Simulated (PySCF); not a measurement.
Match the calculated data to a structure.

All candidates are C5H9NO.

| technique | computed result |
| --- | --- |
| Dipole | 5.93 D [PBE0/pcSseg-1] |
| Rotational structure | rotational constants A, B, C: 6.428, 1.347, 1.130 GHz [GFN2-xTB] |
| 1H NMR | chemical shifts (computed TMS as zero) by class: 9.48 (1 H), 7.64 (1 H), 4.86 (1 H), 2.95 (6 H) ppm [GIAO PBE0/pcSseg-1] |
| NMR, other nuclei | isotropic shieldings of nuclei other than C and H, by class: 168 (1 N), -223 (1 O) ppm [GIAO PBE0/pcSseg-1] |
| 13C NMR | chemical shifts (computed TMS as zero) by class: 187.9 (1 C), 154.4 (1 C), 100.0 (1 C), 41.6 (2 C) ppm [GIAO PBE0/pcSseg-1] |

Gas-phase values; electronic properties from PySCF, density fitting. Levels stand in brackets. The structure is a single GFN2-xTB conformer in the gas phase; no vibrational or solvent corrections. NMR classes are plain means over equivalent atoms (diastereotopic ones count apart unless rotation or inversion swaps them), as if these changed places fast.

**Question.** Which candidate is it?
A. `C=C[C@H](C)C(N)=O`
B. `CN(C)/C=C/C=O`
C. `C=CC(=O)N(C)C`
D. `CC/C=C/C(N)=O`

**Answer.** B. It is `CN(C)/C=C/C=O`. Numbering: `[CH3:1][N:2]([CH3:3])/[CH:4]=[CH:5]/[CH:6]=[O:7]`. Its formula, C5H9NO, gives 2 degrees of unsaturation: 0 rings and 2 π bonds in the structure found. 5 carbons fall into 4 classes; from least to most shielded: aldehyde carbon [C6] (187.9 ppm), vinylic carbon bearing nitrogen [C4] (154.4 ppm), alkene CH carbon [C5] (100.0 ppm), N-methyl carbon [C1/C3] (41.6 ppm, 2 C, up to 9.7 ppm apart in this geometry). Hydrogen classes from least to most shielded: 1 H on an aldehyde carbon, C6 (9.48 ppm), 1 H on a vinylic carbon bearing nitrogen, C4 (7.64 ppm), 1 H on an alkene CH carbon, C5 (4.86 ppm), 6 H on 2 N-methyl carbons, C1/C3 (2.95 ppm, a mean of values up to 0.6 ppm apart in this geometry). The other shieldings belong to: 168 ppm, enamine nitrogen [N2]; -223 ppm, aldehyde oxygen [O7]. By its constants the optimised geometry is an asymmetric top.

The others, at the same levels:
- `C=C[C@H](C)C(N)=O` fails: it has 5 carbon classes against 4; its computed 13C shifts are 173.3 (1 C), 153.3 (1 C), 120.9 (1 C), 50.4 (1 C), 17.3 (1 C) ppm, 1H shifts are 6.12 (1 H), 5.44 (1 H), 5.30 (1 H), 5.03 (1 H), 4.49 (1 H), 2.76 (1 H), 1.26 (3 H) ppm and rotational constant A is 3.557 GHz (against 6.428 GHz).
- `CC/C=C/C(N)=O` fails: it has 5 carbon classes against 4; its computed 13C shifts are 165.9 (1 C), 159.6 (1 C), 126.4 (1 C), 32.0 (1 C), 16.4 (1 C) ppm, 1H shifts are 7.33 (1 H), 5.59 (1 H), 4.67 (1 H), 4.46 (1 H), 2.26 (2 H), 1.13 (3 H) ppm and rotational constant A is 7.424 GHz (against 6.428 GHz).
- `C=CC(=O)N(C)C` fails: it has 5 carbon classes against 4; its computed 13C shifts are 168.4 (1 C), 137.0 (1 C), 136.7 (1 C), 37.7 (1 C), 35.3 (1 C) ppm, 1H shifts are 6.72 (1 H), 6.62 (1 H), 6.01 (1 H), 3.19 (3 H), 3.05 (3 H) ppm and rotational constant A is 4.712 GHz (against 6.428 GHz).

Each candidate is one conformer, not necessarily the lowest. The conformers computed, where there is a choice (atom-mapped SMILES and torsion angles):
- `[CH3:1][N:2]([CH3:3])/[CH:4]=[CH:5]/[CH:6]=[O:7]`: C1–N2–C4–C5 -2°, C4–C5–C6–O7 0°
- `[CH2:1]=[CH:2][C@H:3]([CH3:4])[C:5]([NH2:6])=[O:7]`: C1–C2–C3–C4 -130°, C2–C3–C5–N6 -70°, H–N6–C5–C3 175°, H–N6–C5–C3 8°
- `[CH3:1][CH2:2]/[CH:3]=[CH:4]/[C:5]([NH2:6])=[O:7]`: C1–C2–C3–C4 -120°, C3–C4–C5–N6 -179°, H–N6–C5–C4 1°, H–N6–C5–C4 180°
- `[CH2:1]=[CH:2][C:3](=[O:4])[N:5]([CH3:6])[CH3:7]`: C1–C2–C3–O4 28°, C2–C3–N5–C6 4°

Run times: 5 timed runs behind this (inputs of 16 atoms) took 17 to 41 s of wall time each (median 22 s), on one thread (processor not recorded).
